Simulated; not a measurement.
Reactions of C$_{3}$H$_{8}$Sn (`C=C[CH2][SnH3]`).

Calculated with an electronic-structure code (gas phase, PBE0-D4/def2-TZVP geometries, no zero-point term in ΔE). CBS: MP2 limit from def2 TZ/QZ plus the TZ coupled-cluster correction, frozen cores. This one scheme is used for every species. DFT in def2-TZVPP. def2 core potentials past Kr. For Br, Sn outer-core shells are correlated without core-valence functions, which leaves a few kJ/mol of doubt a bond. Scalar relativity is left out up to krypton. Each species was taken in one conformer, which may not be the lowest.

```
                                                      reaction  CCSD(T)/CBS(def2) (kJ/mol)
                `C=C[CH2][SnH3]` + HBr → `[Br][SnH3]` + `C=CC`                           ?
`C=C[CH2][SnH3]` + `O[SiH2]O` → `C=C[SiH](O)O` + `[CH3][SnH3]`                         -41
     `C=C[CH2][SnH3]` + `[SiH3]S` → `[SiH3][S][SnH3]` + `C=CC`                         -86
         `C=C[CH2][SnH3]` + `N=C=O` → `O=C=[N][SnH3]` + `C=CC`                         -64
             `C=C[CH2][SnH3]` + `BNB` → `BN(B)CC=C` + `[SnH4]`                          56
   `C=C[CH2][SnH3]` + `CC(C)C` → `C=CC(C)(C)C` + `[CH3][SnH3]`                           ?
             `C=C[CH2][SnH3]` + `C=N` → `C=[N][SnH3]` + `C=CC`                          -6
           `C=C[CH2][SnH3]` + `NBF` → `FBN[CH2][SnH3]` + `C=C`                          57
```

Task: Fill in the missing values. (An estimate is asked.)

Result: Computed: `C=C[CH2][SnH3]` + HBr → `[Br][SnH3]` + `C=CC`: -121.7 kJ/mol; `C=C[CH2][SnH3]` + `CC(C)C` → `C=CC(C)(C)C` + `[CH3][SnH3]`: -8.8 kJ/mol.

Largest T1 diagnostic: 0.018, for `N=C=O`.

Wall times of runs on species here (2 to 18 atoms): PBE0-D4/def2-TZVPP single point (21 runs), 0.45 to 6.5 s each on 2 to 4 threads, plus one NVIDIA H100 GPU for one of the runs; PBE0-D4/def2-TZVP vibrational analysis (20 runs), 3.5 s to 13 min each on 2 to 4 threads. They ran on various AMD EPYC, Arm Neoverse and Intel Xeon processors (where recorded). Some hosts and some GPUs were shared, so the times are rough. The program was a development build.
